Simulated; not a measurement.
Reactions of CH$_{5}$AlBClO (`[CH3][Al]([Cl])[BH]O`).

Program: an electronic-structure code. Geometries: PBE0-D4/def2-TZVP. ΔE: electronic, gas phase. CBS: MP2 limit from def2 TZ/QZ plus the TZ coupled-cluster correction, frozen cores. This one scheme is used for every species. DFT in def2-TZVPP. B3LYP here is the variant with VWN-RPA as its local correlation; programs differ in this. Elements past krypton have def2 core potentials. For I outer-core shells are correlated without core-valence functions, which leaves a few kJ/mol of doubt a bond. Each species was taken in one conformer, which may not be the lowest.

| reaction | PBE-D4 (kcal/mol) | B3LYP-D4 (kcal/mol) | ωB97X-V (kcal/mol) | r2SCAN-D4 (kcal/mol) |
| --- | --- | --- | --- | --- |
| `[CH3][Al]([Cl])[BH]O` + H–F → `OBF` + `[CH3][AlH][Cl]` | -42.6 | -46.3 | -46.0 | -47.2 |
| `[CH3][Al]([Cl])[BH]O` + `C=C(N)S` → `C=C(N)SBO` + `[CH3][AlH][Cl]` | -30.8 | -31.0 | -30.7 | -32.6 |
| `[CH3][Al]([Cl])[BH]O` + HI → `[CH3][Al]([Cl])[I]` + `BO` | -43.0 | -45.1 | -45.1 | -46.6 |
| `[CH3][Al]([Cl])[BH]O` + H₂ → `[CH3][AlH][Cl]` + `BO` | -10.2 | -13.2 | -13.5 | -12.5 |
| `[CH3][Al]([Cl])[BH]O` + `COCF` → `OBOCF` + `[CH3][Al]([CH3])[Cl]` | -58.2 | -60.7 | -59.7 | -62.5 |

Q: Give the CCSD(T)/CBS values in the same order. (An estimate is asked.)

A: Computed: -44.2, -31.1, -47.0, -12.9, -61.4 kcal/mol.

Largest T1 diagnostic: 0.014, for `BO`.

Wall times of runs on species here (2 to 12 atoms): PBE-D4/def2-TZVPP single point (13 runs), 0.1 to 3.8 s each; PBE0-D4/def2-TZVP vibrational analysis (11 runs), 0.15 s to 3.2 min each. They ran on 2 to 4 threads of Arm Neoverse V1 or Arm Neoverse V2 (where recorded). Some hosts were shared, so the times are rough. The program was a development build.
